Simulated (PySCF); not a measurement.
## Worked example: refractive index and permittivity of the vapour

Ga(H)2(Me)(PH3) (CH8GaP), SMILES P.[CH3][GaH2] (of its parts, which are bonded in the computed structure), neutral, multiplicity 1.

Geometry: r2SCAN-D4/def2-SVP. The structure was generated by enumeration; whether it is a known compound was not checked.

B3LYP/def2-TZVP in PySCF gives a mean static polarisability of 74.1 bohr³ and a dipole moment of 3.59 D. Take an ideal gas at 298.15 K and 1 bar, whether or not the substance is that volatile.

Task: Work out n − 1 in the optical limit and the static ε − 1.

Result: 
Polarisability volume α' = 74.1 × 0.148185 = 10.98 Å³. Number density N = p/kT = 2.43e-5 Å⁻³.
Dilute limit of Lorentz–Lorenz: n − 1 = 2π N α' = 0.0017.
Orientation term of Debye: μ²/(3kT) = 8.098 Å³ × μ²(D²) = 104.37 Å³.
ε − 1 = 4π N (α' + μ²/3kT) = 0.035. Orientation of the dipole supplies 90 % of the static response; it can't follow optical fields. Vibrational polarisation and dispersion are left out.
